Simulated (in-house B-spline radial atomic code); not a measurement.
How G0W0 and RPA depend on the start: the francium ion Fr⁴⁺

Configuration [Xe] 4f14 5d10 6s2 6p3, highest spin. Computed with an all-electron radial atomic-structure program (B-spline basis): all electrons, scalar-relativistic (spin-free one-electron X2C), finite nucleus, each spin shell either full or empty, empty states to l = 9 with an (l + 1/2)⁻⁴ tail; G0W0 by contour deformation at full frequency.

Without the two-electron picture change, the correlation of inner shells comes somewhat too large for so heavy an element.

Spin-orbit coupling, left out, splits p levels strongly here.

| start | mean-field 6p up (eV) | G0W0 (eV) | QP weight | RPA correlation (Eh) |
| --- | --- | --- | --- | --- |
| Hartree-Fock | -53.97 | -54.77 | 0.972 | -7.1126 |
| LDA VWN5 | -48.74 | -54.51 | 0.945 | -7.5579 |
| PBE | -48.60 | -54.50 | 0.945 | -7.5519 |
| PBE0 | -50.19 | -54.57 | 0.956 | -7.433 |
| r2SCAN | -49.17 | ? | ? | ? |
| HSE06 | -49.70 | -54.57 | 0.953 | -7.4411 |
| B3LYP (VWN-RPA) | -49.72 | -54.58 | 0.954 | -7.4578 |
| SCAN | -49.27 | -54.56 | 0.952 | -7.4775 |
| TPSS | -48.68 | ? | ? | ? |
| BHandHLYP | -51.42 | -54.65 | 0.963 | -7.3217 |
| CAM-B3LYP | -51.46 | -54.65 | 0.962 | -7.4155 |
| LC-wPBE | -53.09 | -54.66 | 0.967 | -7.4292 |
| wB97X | -52.34 | -54.62 | 0.966 | -7.3979 |
| PBEsol | -48.66 | -54.50 | 0.945 | -7.5543 |
| BLYP | -48.28 | -54.52 | 0.944 | -7.5532 |
| r2SCAN0 | -50.60 | -54.62 | 0.959 | -7.3786 |
| LDA exchange-only | -47.62 | -54.57 | 0.942 | -7.5562 |

Task: What G0W0 level, weight and RPA correlation energy follow from the TPSS start?

Result: G0W0 level -54.54 eV, weight 0.946, RPA correlation -7.5331 hartree.

Task: What G0W0 level, weight and RPA correlation energy follow from the r2SCAN start?

Result: G0W0 level -54.57 eV, weight 0.951, RPA correlation -7.4721 hartree.

Task: How much of the dependence on the start does G0W0 remove?

Result: The mean-field levels span 6.35 eV and the G0W0 levels 0.276 eV. Against 50 ± 1.9 eV (NIST, tabulated theory) the G0W0 removal energies are off by +4.50 to +4.77 eV, with spin-orbit coupling, Breit and QED terms left out.

Timing: 15 timed runs behind this took 13 to 19 s of wall time each (median 16 s), on one thread (processor not recorded).
